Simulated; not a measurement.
Values are calculated unless marked as measured or tabulated.
Task: Species: Ra II. Configuration: [Xe] 4f14 5d10 6s1.5 6p6 7s1 6d0.5 (fractional occupations, a model configuration). Level of theory: Dirac Kohn-Sham, PBE, spin-unpolarised, spherical densities, finite nucleus; open shells fill j = l - 1/2 first; Fermi nuclear charge, rms radius 5.7211 fm (a radial shooting solver on a logarithmic mesh with Libxc functionals).

Spin-orbit splittings of the eigenvalues, e(l+1/2) - e(l-1/2), with zeta = 2 splitting/(2l+1) and mean radii in bohr:

| shell | occ. | splitting (eV) | zeta (eV) | <r> j=l-1/2 | <r> j=l+1/2 |
|---|---|---|---|---|---|
| 2p | 6 | 3075 | 2050 | 0.04921 | 0.05890 |
| 3p | 6 | 699.9 | 466.6 | 0.1480 | 0.1655 |
| 3d | 10 | 145.2 | 58.07 | 0.1431 | 0.1484 |
| 4p | 6 | 178.2 | 118.8 | 0.3430 | 0.3786 |
| 4d | 10 | 33.10 | 13.24 | 0.3779 | 0.3888 |
| 4f | 14 | 8.231 | 2.352 | 0.3850 | 0.3906 |
| 5p | 6 | 39.09 | 26.06 | 0.7680 | 0.8490 |
| 5d | 10 | 5.568 | 2.227 | 0.9774 | 1.008 |
| 6p | 6 | ? | ? | 1.889 | 2.129 |
| 6d | 0.5 | 0.3807 | 0.1523 | 3.336 | 3.474 |

Estimate the 6p splitting.

Result: 5.866 eV (zeta = 3.911 eV).

The calculation behind this needed 0.26 s of wall time on one thread of Arm Neoverse N1. The host was shared with other jobs.
